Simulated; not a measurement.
The same group exchange along the group O, S, Se.

Gas-phase electronic energies from the program, PBE0-D4/def2-TZVP geometries. CCSD(T)/CBS adds triple-zeta CCSD(T) − MP2 to the extrapolated MP2 energy (def2 sets, frozen cores). DFT in def2-TZVPP. For Ge, Se outer-core shells are correlated without core-valence functions, which leaves a few kJ/mol of doubt a bond. Scalar relativity is left out up to krypton. Each species was taken in one conformer, which may not be the lowest. Close contacts that the SMILES don't draw, and that count in the energies: S···B 2.15 Å in `CBCS`; Se···B 2.35 Å in `CBC[SeH]`.

```json
{"reaction": "`[OH][GeH]([Cl])[Cl]` + `CBC` → `CBCO` + `[Cl][GeH2][Cl]`", "CCSD(T)/CBS(def2) (kJ/mol)": "?"}
{"reaction": "`[SH][GeH]([Cl])[Cl]` + `CBC` → `CBCS` + `[Cl][GeH2][Cl]`", "CCSD(T)/CBS(def2) (kJ/mol)": "85"}
{"reaction": "`[Cl][GeH]([Cl])[SeH]` + `CBC` → `CBC[SeH]` + `[Cl][GeH2][Cl]`", "CCSD(T)/CBS(def2) (kJ/mol)": "82"}
```

Question: Fill in the missing values. (Best estimate.)

Answer: The calculation gave: `[OH][GeH]([Cl])[Cl]` + `CBC` → `CBCO` + `[Cl][GeH2][Cl]`: +145.2 kJ/mol.

Largest T1 diagnostic: 0.011, for `CBCS`.

Wall times of runs on species here: PBE0-D4/def2-TZVP vibrational analysis (8 runs), 29 s to 3.7 min each. They ran on 2 to 4 threads of various AMD EPYC and Arm Neoverse processors (where recorded), plus one NVIDIA H100 GPU for one of the runs. Some shared hosts and GPUs; development build.
